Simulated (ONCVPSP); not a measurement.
# H (Z = 1): ONCV pseudisation with PBE, scalar-relativistic reference atom.

The input file (ONCVPSP 4.0.1):

```
# ATOM AND REFERENCE CONFIGURATION
# atsym  z   nc   nv     iexc    psfile
  H 1.00    0    1        4      upf
#
#   n    l    f
    1    0    1.00
#
# PSEUDOPOTENTIAL AND OPTIMIZATION
# lmax
    1
#
#   l,   rc,      ep,       ncon, nbas, qcut
    0    0.75    0.00    4    8    7.90
    1    0.80    0.16    4    8    8.10
#
# LOCAL POTENTIAL
# lloc, lpopt,  rc(5),   dvloc0
    0    5    0.75    0.00
#
# VANDERBILT-KLEINMAN-BYLANDER PROJECTORs
# l, nproj, debl
    0    0    2.80
    1    1    1.20
#
# MODEL CORE CHARGE
# icmod, fcfact, rcfact
    0    0.00    0.00
#
# LOG DERIVATIVE ANALYSIS
# epsh1, epsh2, depsh
   -2.00    5.00    0.02
#
# OUTPUT GRID
# rlmax, drl
    6.00    0.01
#
# TEST CONFIGURATIONS
# ncnf
    1
# nvcnf
#   n    l    f
    1
    1    0    0.50
#
```

Command:

```bash
oncvpsp.x < H.dat > H.out
```

Output (shortened: citation, most of the input echo, consistency checks and plot data are left out):

```
ONCVPSP  (Optimized Norm-Conservinng Vanderbilt PSeudopotential)
scalar-relativistic version 4.0.1

#   n    l    f        energy (Ha)
    1    0    1.00    -2.3860194E-01

Reference configufation results
  iterations    22
  all-electron total energy (Ha)   -4.58934602D-01

Begin loop to  construct optimized pseudo wave functions
and semi-local pseudopoentials for all angular momenta

Calculating optimized projector #   1

 for l=   0

    Fraction of norm inside rc  0.174737
    Optimizing pswf for qcut=   7.90 a_B^-1,  ecut=  31.24 Ha
    Residual kinetic energy error=  3.00D-04 Ha

    Energy error per electron        Cutoff
         Ha          eV             Ha
         0.01000     0.27211       10.37
         0.00100     0.02721       23.58
         0.00010     0.00272       65.62
         0.00001     0.00027      275.07

   Wellstate for l =  1  n =  2
     eigenvalue =   0.1600
     asymptotic potential =   0.6600
     half-point radius =  6.9632

Calculating optimized projector #   1

 for l=   1

    Fraction of norm inside rc  0.002810
    Optimizing pswf for qcut=   8.08 a_B^-1,  ecut=  32.63 Ha
    Residual kinetic energy error=  6.40D-07 Ha

    Energy error per electron        Cutoff
         Ha          eV             Ha
         0.01000     0.27211        0.93
         0.00100     0.02721        2.68
         0.00010     0.00272        7.16
         0.00001     0.00027       16.40

Construct Vanderbilt / Kleinmman-Bylander projectors

Pseudoatom total energy   -0.458832

Diagnostic tests using Vanderbilt-Kleinman-Bylander pseudopotentials
  1 or more projectors used as specified by nproj input data

   l    rcore       rmatch      e in        delta e   norm test  slope test

   0   0.7525286   0.7753770  -0.2386019  -0.0000030   0.9999979   0.9999907

   1   0.8037126   0.8281151   0.1600000   0.0000104   1.0000004   1.0000004

 Testing for bound ghosts
   n   l    E NL Schr. Eq   E Basis Diag.   E Cutoff

 Testing for highly-localized positive-energy ghosts
       l    <radius>/rc     E Basis Diag.   E Cutoff

Test configuration 0

   n   l     f        eae           eps        diff
   1   0  1.0000   -0.23860194   -0.23860499   -3.05D-06

    Total energies and differences
      AE_ref= -4.58934602D-01  AE_tst= -4.58934602D-01  dif=  0.00D+00
      PS_ref= -4.58831793D-01  PS_tst= -4.58831793D-01  dif= -1.44D-15
      PSP excitation error=  1.44D-15

Test configuration 1

   n   l     f        eae           eps        diff
   1   0  0.5000   -0.46601318   -0.46595823    5.50D-05

    Total energies and differences
      AE_ref= -4.58934602D-01  AE_tst= -2.83946893D-01  dif=  1.75D-01
      PS_ref= -4.58831793D-01  PS_tst= -2.83851893D-01  dif=  1.75D-01
      PSP excitation error=  7.81D-06
```

The run took about 0.95 s on one core of a shared server CPU.
